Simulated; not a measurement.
Computed with an electronic-structure code on PBE0-D4/def2-TZVP structures; ΔE is electronic, products minus reactants. CCSD(T)/CBS is the MP2 limit (def2-TZVPP, def2-QZVPP) plus CCSD(T) − MP2 in def2-TZVPP, frozen cores. Functionals use def2-TZVPP. B3LYP here is the variant with VWN-RPA as its local correlation; programs differ in this. Each species was taken in one conformer, which may not be the lowest.

Reaction (isomerisation): `N[SiH](C=O)CCl` → `C=C[Si](N)(O)Cl`

```
             level  ΔE (kcal/mol)  difference from CCSD(T)/CBS
            PBE-D4          -70.3                          7.5
         r2SCAN-D4          -76.1                          1.7
           PBE0-D4          -74.0                          3.8
          B3LYP-D4          -74.4                          3.4
           ωB97X-V          -73.2                          4.6
           ωB97M-V          -75.9                          1.9
            B2PLYP          -75.6                          2.2
               PBE          -69.8                          8.0
            r2SCAN          -76.0                          1.8
              PBE0          -73.6                          4.2
             B3LYP          -73.6                          4.2
     HF/def2-TZVPP          -78.3                         -0.5
    MP2/def2-TZVPP          -79.3                         -1.5
SCS-MP2/def2-TZVPP          -76.7                          1.1
   CCSD/def2-TZVPP          -77.0                          0.8
CCSD(T)/def2-TZVPP          -76.4                          1.4
     HF/def2-QZVPP          -78.6                         -0.8
    MP2/def2-QZVPP          -80.2                         -2.4
SCS-MP2/def2-QZVPP          -77.7                          0.1
      HF/CBS(def2)          -78.6                         -0.8
     MP2/CBS(def2)          -80.7                         -2.9
    CCSD/CBS(def2)          -78.5                         -0.7
       CCSD(T)/CBS          -77.8                            0
```

Largest T1 diagnostic among the species: 0.013.

The D4 term adds −0.9 kcal/mol with B3LYP and −0.4 kcal/mol with PBE0; it sums over pairs of atoms, weighted by their polarisabilities, and B3LYP, whose exchange is more repulsive, gets the larger term. From PBE to PBE0 (25 % exact exchange), in def2-TZVPP and without D4, ΔE moves by −3.9 kcal/mol.

CCSD(T)/CBS has its own doubt, a few kJ/mol and more with outer-core shells, so smaller differences from it don't rank the levels.

Wall times of runs on species here (12 atoms): PBE0-D4/def2-TZVPP single point (2 runs), 2.2 to 2.6 s each; wB97X-V/def2-TZVPP single point (2 runs), 2.9 to 3.4 s each; r2SCAN-D4/def2-TZVPP single point (2 runs), 2.8 to 3.7 s each; MP2/def2-QZVPP single point (2 runs), 4.1 to 5.5 s each; CCSD(T)/def2-TZVPP single point (2 runs), 4.4 to 5.5 s each; PBE0-D4/def2-TZVP relaxation (2 runs), 20 to 30 s each. They ran on one NVIDIA H100 GPU, with 2 threads of AMD EPYC 7R13. The hosts and some GPUs were shared with other jobs. The program was a development build.
